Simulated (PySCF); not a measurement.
Match the calculated data to a structure.

All candidates are C5H12OSi3.

| technique | computed result |
| --- | --- |
| 1H NMR | chemical shifts (computed TMS as zero) by class: 7.98 (1 H), 4.80 (1 H), 4.38 (3 H), 4.27 (3 H), 2.72 (2 H), 2.36 (2 H) ppm [GIAO PBE0/pcSseg-1] |
| NMR, other nuclei | isotropic shieldings of nuclei other than C and H, by class: -328 (1 O), 401 (1 Si), 432 (1 Si), 435 (1 Si) ppm [GIAO PBE0/pcSseg-1] |
| 13C NMR | chemical shifts (computed TMS as zero) by class: 205.4 (1 C), 167.9 (1 C), 166.2 (1 C), 40.8 (2 C) ppm [GIAO PBE0/pcSseg-1] |
| Rotational structure | rotational constants A, B, C: 1.782, 0.473, 0.401 GHz [GFN2-xTB] |
| Dipole | 3.44 D [PBE0/pcSseg-1] |

Electronic properties: PySCF, gas phase, density fitting. Levels stand in brackets. Isolated species at its GFN2-xTB geometry (one conformer only). NMR classes are plain means over equivalent atoms (diastereotopic ones count apart unless rotation or inversion swaps them), as if these changed places fast.

Question: Which candidate is it?
A. `CC(=O)C1=C[SiH2]C1([SiH3])[SiH3]`
B. `O=C1C[SiH](/C([SiH3])=C/[SiH3])C1`
C. `C=C[Si@@H]1CC(=C)[SiH2][SiH2]O1`

Answer: B. It is `O=C1C[SiH](/C([SiH3])=C/[SiH3])C1`. Numbering: `[O:1]=[C:2]1[CH2:3][SiH:4](/[C:5]([SiH3:6])=[CH:7]/[SiH3:8])[CH2:9]1`. Its formula, C5H12OSi3, gives 3 degrees of unsaturation: 1 ring and 2 π bonds in the structure found. 5 carbons fall into 4 classes; from least to most shielded: ketone carbonyl carbon [C2] (205.4 ppm), fully substituted alkene carbon [C5] (167.9 ppm), alkene CH carbon [C7] (166.2 ppm), ring sp3 carbon bound to silicon [C3/C9] (40.8 ppm, 2 C, up to 4.9 ppm apart in this geometry). Hydrogen classes from least to most shielded: 1 H on an alkene CH carbon, C7 (7.98 ppm), 1 H on an SiH silicon, Si4 (4.80 ppm), 3 H on an SiH3 silicon, Si6 (4.38 ppm), 3 H on an SiH3 silicon, Si8 (4.27 ppm), 2 H on 2 like atoms (sp3 carbon bound to silicon), C3/C9 (2.72 ppm), 2 H on 2 like atoms (sp3 carbon bound to silicon), C3/C9 (2.36 ppm). The other shieldings belong to: -328 ppm, ketone oxygen [O1]; 401 ppm, SiH silicon [Si4]; 432 ppm, SiH3 silicon [Si6]; 435 ppm, SiH3 silicon [Si8]. The optimised geometry has point group C1 and is an asymmetric top.

The others, at the same levels:
- `CC(=O)C1=C[SiH2]C1([SiH3])[SiH3]` fails: it has 5 carbon classes against 4; its computed 13C shifts are 200.3 (1 C), 173.2 (1 C), 143.3 (1 C), 28.3 (1 C), 11.1 (1 C) ppm, 1H shifts are 6.71 (1 H), 4.78 (2 H), 4.16 (6 H), 2.48 (3 H) ppm and rotational constant A is 1.149 GHz (against 1.782 GHz).
- `C=C[Si@@H]1CC(=C)[SiH2][SiH2]O1` fails: it has 5 carbon classes against 4; its computed 13C shifts are 144.3 (1 C), 144.0 (1 C), 140.7 (1 C), 136.0 (1 C), 33.2 (1 C) ppm, 1H shifts are 6.65 (1 H), 6.15 (1 H), 5.98 (1 H), 5.89 (1 H), 5.79 (1 H), 5.78 (1 H), 5.72 (1 H), 5.35 (1 H), 4.45 (1 H), 4.09 (1 H), 2.19 (1 H), 1.73 (1 H) ppm and rotational constant A is 1.216 GHz (against 1.782 GHz).

Each candidate is one conformer, not necessarily the lowest. The conformers computed, where there is a choice (atom-mapped SMILES and torsion angles):
- `[O:1]=[C:2]1[CH2:3][SiH:4](/[C:5]([SiH3:6])=[CH:7]/[SiH3:8])[CH2:9]1`: C3–Si4–C5–Si6 75°
- `[CH3:1][C:2](=[O:3])[C:4]1=[CH:5][SiH2:6][C:7]1([SiH3:8])[SiH3:9]`: C1–C2–C4–C5 0°

The conformers of `C=C[Si@@H]1CC(=C)[SiH2][SiH2]O1` aren't listed.

Run times: 3 timed runs behind this (PBE0/pcSseg-1 NMR shielding; inputs of 21 atoms) took 63 s to 1.9 min of wall time each, on one thread of Arm Neoverse N1 or Arm Neoverse V1. The hosts were shared with other jobs.
